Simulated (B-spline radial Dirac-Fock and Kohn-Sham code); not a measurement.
Z = 85 (astatine), transition energy 71.6 keV. Calculated with a B-spline atomic structure program, using a Dirac-Hartree-Slater potential of the neutral atom with a Latter tail (no hole, which puts coefficients of high multipoles low close above an edge), finite nucleus with surface currents. The K shell is not open to conversion at this energy. Subshells that would emit electrons below 1 keV are left out.

Question: A pure transition shows α(L) = 27.4, L1/L2 = 0.0287 and L1/L3 = 0.0338. What is its multipolarity?
A. E2
B. E1
C. M4
D. M1
E. E3
F. M2
G. M3
H. E4

Answer: A. For comparison, α(L), L1/L2, L1/L3 are E1 0.190, 1.68, 1.61; E3 986, 0.0309, 0.0408; E4 18600, 0.0303, 0.0415; M1 4.76, 9.05, 124; M2 119, 10.1, 3.05; M3 3280, 8.26, 0.422; M4 70700, 6.74, 0.157.
